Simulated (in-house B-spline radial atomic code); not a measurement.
The outermost shell (largest non-relativistic mean radius) with and without relativity; Dirac values are averaged over j. Computed with a radial B-spline atomic code at the basis-set limit: non-relativistic Hartree-Fock and Dirac-Hartree-Fock, averages of the configuration (point nuclei without relativity, finite nuclei with it).

For ions that NIST doesn't list, the configuration is carried over from the isoelectronic series.

| ion | configuration | outermost shell | radius non-relativistic (bohr) | radius Dirac (bohr) | radius change (%) | level non-relativistic (eV) | level Dirac (eV) | spin-orbit splitting (eV) |
| --- | --- | --- | --- | --- | --- | --- | --- | --- |
| O+ | [He] 2s2 2p3 | 2p | 1.0965 | 1.0964 | -0.011061 | -33.857 | -33.849 | 0.042834 |
| S+ | [Ne] 3s2 3p3 | 3p | 1.9033 | 1.9028 | -0.029851 | -21.984 | -21.971 | 0.10086 |
| Se+ | [Ar] 3d10 4s2 4p3 | ? | ? | ? | ? | ? | ? | ? |
| Te+ | [Kr] 4d10 5s2 5p3 | 5p | 2.5259 | 2.5 | -1.0252 | -17.558 | -17.61 | 0.95239 |
| Po+ | [Xe] 4f14 5d10 6s2 6p3 | ? | ? | ? | ? | ? | ? | ? |
| Lv+ | [Rn] 5f14 6d10 7s2 7p3 | 7p | 2.9952 | 2.7876 | -6.9289 | -15.263 | -16.56 | 8.4458 |

(1) Fill in the row of Se+.

(2) Fill in the row of Po+.

Results:

(1) outermost shell: 4p; radius non-relativistic (bohr): 2.1406; radius Dirac (bohr): 2.1324; radius change (%): -0.38064; level non-relativistic (eV): -20.040; level Dirac (eV): -20.044; spin-orbit splitting (eV): 0.44811.

(2) outermost shell: 6p; radius non-relativistic (bohr): 2.7169; radius Dirac (bohr): 2.6278; radius change (%): -3.2804; level non-relativistic (eV): -16.544; level Dirac (eV): -16.853; spin-orbit splitting (eV): 2.9778.

Timing: 12 timed runs behind this took 0.03 to 3.5 s of wall time each (median 0.54 s), on one thread (processor not recorded).
